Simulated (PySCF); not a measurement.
HSe, charge -1, singlet, geometry from GFN2-xTB (a state made from the parent by changing its charge). Base run: DF-HF/6-311G** in PySCF.

The PySCF input:
```python
from pyscf import gto, scf

mol = gto.M(
    atom='''
Se   -0.00000000   -0.00000000   -0.03928507
H     0.00000000    0.00000000    1.33569224
''',
    basis='6-311g**',
    charge=-1,
    verbose=4,
)

mf = scf.RHF(mol)
mf = mf.density_fit(auxbasis='def2-universal-jkfit')
mf.kernel()
mf.analyze()
```

The base run was repeated with changes; each row names its change, and settings that it needs were set with it.

| change | basis functions | E (Eh) | HOMO (eV) | HOMO-LUMO gap (eV) |
|---|---|---|---|---|
| base | 50 | -2400.40083 | -2.02 | 11.92 |
| basis = LANL2DZ | 10 | -9.59530 | -1.47 | 13.94 |
| basis = STO-3G | 19 | -2373.96915 | 3.29 | 19.94 |
| basis = pcseg-0 | 24 | -2397.42717 | -1.13 | 13.38 |
| basis = pcseg-1 | 32 | [?] | [?] | [?] |
| basis = cc-pVDZ | 32 | -2400.39894 | -1.50 | 12.74 |
| basis = 6-31G* | [?] | [?] | [?] | [?] |
| basis = aug-cc-pVDZ | 45 | -2400.42335 | -2.46 | 7.14 |
| basis = aug-pcseg-1 | 45 | [?] | [?] | [?] |
| basis = def2-SVPD | 49 | -2400.15757 | -2.47 | 8.92 |
| basis = pcseg-2 | 57 | -2400.46297 | -2.15 | 10.77 |
| basis = def2-TZVPP | 62 | -2400.44373 | -2.07 | 11.77 |
| basis = def2-QZVPP | 119 | -2400.49480 | -2.24 | 10.54 |

Task: Fill in the missing entries.

Result: 
- basis = pcseg-1, E (Eh): -2400.12165
- basis = pcseg-1, HOMO (eV): -1.58
- basis = pcseg-1, HOMO-LUMO gap (eV): 12.28
- basis = 6-31G*, basis functions: 34
- basis = 6-31G*, E (Eh): -2400.13169
- basis = 6-31G*, HOMO (eV): -1.91
- basis = 6-31G*, HOMO-LUMO gap (eV): 13.71
- basis = aug-pcseg-1, E (Eh): -2400.14415
- basis = aug-pcseg-1, HOMO (eV): -2.48
- basis = aug-pcseg-1, HOMO-LUMO gap (eV): 6.66

Totals compare only among sets that treat the same electrons; sets with core potentials leave the core out.
